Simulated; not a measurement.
Reactions of `C[NH][GeH]([OH])[Cl]`.

Gas-phase electronic energies from the program, PBE0-D4/def2-TZVP geometries. CCSD(T)/CBS is the MP2 limit (def2-TZVPP, def2-QZVPP) plus CCSD(T) − MP2 in def2-TZVPP, frozen cores. This one scheme is used for every species. Functionals use def2-TZVPP. For Ge outer-core shells are correlated without core-valence functions, which leaves a few kJ/mol of doubt a bond. Scalar relativity is left out up to krypton. Each species was taken in one conformer, which may not be the lowest.

```
                                                                               reaction  CCSD/CBS(def2) (kJ/mol)  ωB97M-V (kJ/mol)  PBE-D4 (kJ/mol)  B2PLYP (kJ/mol)  CCSD(T)/CBS(def2) (kJ/mol)
`C[NH][GeH]([OH])[Cl]` + `[BH2][GeH2][O]C` → `C[NH][GeH]([Cl])[O]C` + `[BH2][GeH2][OH]`                        3                 3                3                4                           3
                   `C[NH][GeH]([OH])[Cl]` + `OBCCl` → `[OH][GeH]([Cl])[CH2]Cl` + `CNBO`                      -70               -70              -72              -73                         -69
                          `C[NH][GeH]([OH])[Cl]` + H₂O → `[OH][GeH]([OH])[Cl]` + CH₃NH₂                      -19               -25              -23              -28                         -18
                                       `C[NH][GeH]([OH])[Cl]` → CH₃NH₂ + `[OH][Ge][Cl]`                       55                45               34               40                          56
                             `C[NH][GeH]([OH])[Cl]` + H–F → `C[NH][GeH]([F])[Cl]` + H₂O                      -28               -32              -31              -33                         -27
                                     `C[NH][GeH]([OH])[Cl]` → `[NH2][GeH]([OH])[CH2]Cl`                       82                85               83               87                          81
                                        `C[NH][GeH]([OH])[Cl]` → `C[O][GeH]([NH2])[Cl]`                       19                17               18               16                          19
           `C[NH][GeH]([OH])[Cl]` + `COCS[SiH3]` → `C[O][GeH]([OH])[Cl]` + `CNCS[SiH3]`                      -32               -30              -33              -35                         -31
                            `C[NH][GeH]([OH])[Cl]` + HCl → `C[NH][GeH]([Cl])[Cl]` + H₂O                      -40               -39              -43              -37                         -40
                                  `C[NH][GeH]([OH])[Cl]` + H₂ → `C[NH][GeH2][OH]` + HCl                       66                71               71               67                          70
```

Largest T1 diagnostic: 0.014, for `[OH][Ge][Cl]`.

Wall times of runs on species here (2 to 14 atoms): CCSD(T)/def2-QZVPP single point (6 runs), 0.15 to 10 s each on 2 threads, plus one NVIDIA H100 GPU for 2 of the runs; B97M-V/def2-TZVPP single point (13 runs), 0.15 to 22 s each on 2 to 4 threads; MP2/def2-QZVPP single point (16 runs), 4.5 to 49 s each on 2 to 4 threads, plus one NVIDIA H100 GPU for 5 of the runs; PBE0-D4/def2-TZVP vibrational analysis (13 runs), 0.15 s to 6 min each on 2 to 4 threads, plus one NVIDIA H100 GPU for one of the runs. They ran on various AMD EPYC, Arm Neoverse and Intel Xeon processors (where recorded). Some hosts and some GPUs were shared with other jobs. The program was a development build.
